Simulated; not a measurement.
All-electron atom: Re+ in [Xe] 4f14 5d5 6s1 (the NIST ground configuration).

All-electron calculation, scalar-relativistic Kohn-Sham, PBE, spin-polarised, spherical densities, finite nucleus; open shells are filled with parallel spins first (spin-orbit coupling, left out, can overturn this in heavy ions); Fermi nuclear charge, rms radius 5.3698 fm. Program: a radial shooting solver on a logarithmic mesh with Libxc functionals.

Energy parts (eV):
| part | energy |
|---|---|
| total | -454138.68 |
| kinetic | 501661.67 |
| electron-nucleus | -1123472.19 |
| Hartree | 176661.63 |
| exchange-correlation | -8989.79 |

Orbitals (lengths in bohr, moments of r in powers of bohr; <r^-3> diverges for s and p1/2; r(90%) holds 90 % of the orbital's charge):
orbital  occ.  eigenvalue (eV)  <r^-3>      <r>  r(90%)      <r^2>
1s up       1        -71643.70       -  0.01804  0.0329  0.0004480
1s down     1        -71643.69       -  0.01804  0.0329  0.0004480
2s up       1        -12428.49       -  0.07623   0.118   0.006877
2s down     1        -12428.24       -  0.07623   0.118   0.006877
2p up       3        -10849.80   20800  0.06834   0.111   0.005708
2p down     3        -10849.60   20800  0.06834   0.111   0.005708
3s up       1        -2882.999       -   0.1974   0.289    0.04457
3s down     1        -2882.921       -   0.1974   0.289    0.04457
3p up       3        -2417.270    4663   0.1979   0.296    0.04540
3p down     3        -2417.181    4663   0.1979   0.296    0.04539
3d up       5        -1888.580   595.4   0.1792   0.278    0.03764
3d down     5        -1888.411   595.3   0.1792   0.278    0.03764
4s up       1        -607.4232       -   0.4406   0.632     0.2191
4s down     1        -607.1928       -   0.4406   0.632     0.2191
4p up       3        -454.6025    1091   0.4686   0.681     0.2497
4p down     3        -454.3871    1090   0.4686   0.680     0.2497
4d up       5        -262.6709   119.7   0.5001   0.749     0.2897
4d down     5        -262.4147   119.7   0.4998   0.748     0.2893
5s up       1         -93.4719       -    1.040    1.49      1.216
5s down     1         -91.2835       -    1.031    1.48      1.194
5p up       3         -55.6274   159.9    1.214    1.77      1.671
5p down     3         -52.7190   166.0    1.200    1.75      1.633
4f up       7         -49.7618   20.89   0.5828   0.961     0.4237
4f down     7         -49.2616   21.05   0.5781   0.949     0.4148
5d up       5         -14.1254   8.294    1.837    2.86      3.992
6s up       1         -13.5714       -    2.803    4.08      8.863
5d down     0         -10.3492   8.553    1.847    2.91      4.075
6p up       0          -7.4938   14.30    3.709    5.48      15.61

The highest occupied level is 6s up at -13.571 eV. The density falls to 0.001 e/bohr^3 at r = 4.18 bohr. The electron density at the nucleus is 1.649e+06 e/bohr^3 (large components only). For comparison, the ionisation energy in NIST's Atomic Spectra Database is 16.6 eV (semi-empirical). In exact Kohn-Sham theory the highest level is minus the ionisation energy, but local and semilocal functionals leave it too shallow, through self-interaction and a potential that decays too fast; potentials with the right tail come closer. The spin density at the nucleus is 89.3 e/bohr^3 (1s 0.2, 2s -1.7, 3s 0.3, 4s 2.0, 5s -24.3, 6s 112.8).

The calculation behind this needed 0.41 s of wall time on one thread (processor not recorded).
